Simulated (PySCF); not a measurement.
A mixed set of molecules. Computed, not measured: TDDFT B3LYP/def2-SVPD, vertical, gas phase, core orbitals frozen in the response (PySCF 2.14.0, density-fitted response routines). Geometries: PBE0-D3(BJ)/def2-SVP; one conformer of each isolated species. Triplets are in the Tamm–Dancoff approximation. Relativistic effects are left out although some hold elements past zinc.

Task: Rank by computed lowest triplet energy, lowest first.
A. `[GeH3][C@@H]1C[C@@H]1C1CCC1`
B. `C[NH2]->[Al]([F])([F])[F]`
C. `[CH2]1C[C@@H](C2CC2)[CH2][GeH2]1`
D. `C1C[CH]([GeH]2[CH2]C[CH2]2)C1`
E. `C=C[C@@H]1CC[CH2][Ge@@H]1[CH3]`
F. `N#C[C@H](F)Br`

Result: E (4.18 eV), F (4.91 eV), D (6.17 eV), C (6.71 eV), A (6.83 eV), B (7.96 eV).

| SMILES | T1 (eV) | f (S1) | α (au) | S1 (eV) | first f ≥ 0.01 (nm) | S1 mainly |
| --- | --- | --- | --- | --- | --- | --- |
| C=C[C@@H]1CC[CH2][Ge@@H]1[CH3] | 4.18 | 0.078 | 116.0 | 6.02 | 206 | H→L+1 (60%) |
| N#C[C@H](F)Br | 4.91 | 0.003 | 51.4 | 5.55 | 182 | H→L (98%) |
| C1C[CH]([GeH]2[CH2]C[CH2]2)C1 | 6.17 | 0.005 | 109.6 | 6.42 | 182 | H→L (89%) |
| [CH2]1C[C@@H](C2CC2)[CH2][GeH2]1 | 6.71 | 0.001 | 109.7 | 6.96 | 171 | H→L (96%) |
| [GeH3][C@@H]1C[C@@H]1C1CCC1 | 6.83 | 0.027 | 111.4 | 6.94 | 179 | H→L (96%) |
| C[NH2]->[Al]([F])([F])[F] | 7.96 | 0.033 | 43.1 | 8.21 | 151 | H→L (97%) |

H and L stand for HOMO and LUMO.

- `C=C[C@@H]1CC[CH2][Ge@@H]1[CH3]`: Löwdin shares by element: HOMO carbon 66% or more, germanium 10% (atoms not listed hold the other 24%); LUMO carbon 62% or more, germanium 9% (atoms not listed hold the other 29%).
- `N#C[C@H](F)Br`: Löwdin shares by element: HOMO bromine 83%, carbon 8% or more; LUMO bromine 47%, carbon 35%, nitrogen 13%.
- `C1C[CH]([GeH]2[CH2]C[CH2]2)C1`: Löwdin shares by element: HOMO carbon 43% or more, germanium 16% (atoms not listed hold the other 41%); LUMO germanium 19%, carbon 18% or more, hydrogen 7% or more (atoms not listed hold the other 56%).
- `[CH2]1C[C@@H](C2CC2)[CH2][GeH2]1`: Löwdin shares by element: HOMO carbon 49% or more, germanium 20% (atoms not listed hold the other 31%); LUMO germanium 30%, hydrogen 15% or more, carbon 6% or more (atoms not listed hold the other 49%).
- `[GeH3][C@@H]1C[C@@H]1C1CCC1`: Löwdin shares by element: HOMO carbon 64% or more (atoms not listed hold the other 36%); LUMO germanium 37%, hydrogen 26% or more (atoms not listed hold the other 36%).
- `C[NH2]->[Al]([F])([F])[F]`: Löwdin shares by element: HOMO nitrogen 31%, fluorine 29% or more, carbon 10% (atoms not listed hold the other 29%); LUMO aluminium 32%, hydrogen 29% or more, carbon 12% (atoms not listed hold the other 27%).

Cost: 6 timed runs behind this (TDDFT B3LYP/def2-SVPD; inputs of 6 to 22 atoms) took 19 s to 17 min of wall time each (median 7.8 min), on one thread of various Arm Neoverse and Intel Xeon processors (where recorded). Some hosts were shared with other jobs.
